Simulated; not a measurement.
The numbers below are computed, except where a source is named.
Species: Mc I. Configuration: [Rn] 5f14 6d10 7s2 7p3 (a chosen configuration; the ground configuration is not known). Level of theory: scalar-relativistic Kohn-Sham, revPBE, spin-unpolarised, spherical densities, point nucleus (a radial shooting solver on a logarithmic mesh with Libxc functionals).

X-ray form factor f0, the Fourier transform of the density (f0(0) = 115):

| sin(theta)/lambda (1/angstrom) | f0 (electrons) |
|---|---|
| 0.05 | 113.322 |
| 0.1 | 109.153 |
| 0.15 | 103.921 |
| 0.2 | 98.450 |
| 0.25 | 93.081 |
| 0.3 | 87.966 |
| 0.4 | 78.758 |
| 0.5 | 70.962 |
| 0.6 | 64.381 |
| 0.8 | 53.931 |
| 1 | 46.095 |
| 1.25 | 38.918 |
| 1.5 | 33.682 |
| 2 | 25.938 |

Timing: the run behind this needed 0.25 s of wall time on one thread (processor not recorded).
